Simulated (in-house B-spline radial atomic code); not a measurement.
Configurations of U7+, with energies counted from [Xe] 4f14 5d10 6s2 (6p1/2)2 (6p3/2)3. Method: Dirac-Hartree-Fock, average of each configuration as written, Fermi nucleus of rms radius 5.8571 fm. Calculated with a radial B-spline atomic code at the basis-set limit. Energies include first-order Breit, QED and recoil terms.

Occupations are held fixed; configurations that lie above the ionisation limit could autoionise.

```
                                             configuration  E - E(ref) (eV)  highest orbital  its <r> (bohr)
                      [Xe] 4f14 5d10 6s2 (6p1/2)1 (6p3/2)4            11.94            6p3/2           1.647
             [Xe] 4f14 5d10 6s2 (6p1/2)1 (6p3/2)3 (6d5/2)1           41.084            6d5/2           2.023
             [Xe] 4f14 5d10 6s1 (6p1/2)2 (6p3/2)3 (8d5/2)1            109.8            8d5/2           5.622
             [Xe] 4f14 5d10 6s1 (6p1/2)2 (6p3/2)3 (6g7/2)1           111.72            6g7/2           4.899
    [Xe] 4f14 (5d3/2)3 (5d5/2)6 6s2 (6p1/2)2 (6p3/2)3 10s1           184.86           10s1/2           8.548
[Xe] 4f14 (5d3/2)3 (5d5/2)6 6s2 (6p1/2)2 (6p3/2)3 (8g9/2)1           189.52            8g9/2           9.821
[Xe] (4f5/2)5 (4f7/2)8 5d10 6s2 (6p1/2)1 (6p3/2)4 (7g7/2)1           488.45            7g7/2           7.115
```

Question: Order these further configurations by energy, lowest first.
A. [Xe] (4f5/2)5 (4f7/2)8 5d10 6s2 (6p1/2)2 (6p3/2)3 8s1
B. [Xe] (4f5/2)6 (4f7/2)7 5d10 6s2 (6p1/2)2 (6p3/2)3 (7f5/2)1
C. [Xe] 4f14 5d10 6s1 (6p1/2)1 (6p3/2)4 (9g7/2)1
D. [Xe] 4f14 5d10 6s2 (6p3/2)4 8s1
E. [Kr] 4d10 4f14 5s2 (5p1/2)2 (5p3/2)3 5d10 6s2 (6p1/2)1 (6p3/2)4 (8d5/2)1

Answer: D (88.315 eV), C (138.5 eV), E (292.13 eV), B (453.53 eV), A (454.96 eV).

Question: How far above the reference does [Xe] 4f14 (5d3/2)4 (5d5/2)5 6s2 (6p1/2)2 (6p3/2)3 (10f5/2)1 lie?

Answer: 183.27 eV; its least bound orbital is 10f5/2 with <r> = 12.58 bohr.

Question: How far above the reference does [Xe] 4f14 5d10 6s1 (6p1/2)1 (6p3/2)4 (10f7/2)1 lie?

Answer: 137.67 eV; its least bound orbital is 10f7/2 with <r> = 12.65 bohr.

Question: How far above the reference does [Xe] 4f14 5d10 6s1 (6p1/2)1 (6p3/2)4 (7f5/2)1 lie?

Answer: 120.04 eV; its least bound orbital is 7f5/2 with <r> = 4.783 bohr.

Time and hardware: 16 timed runs behind this took 0.98 to 2.1 s of wall time each (median 1.4 s), on one thread (processor not recorded).
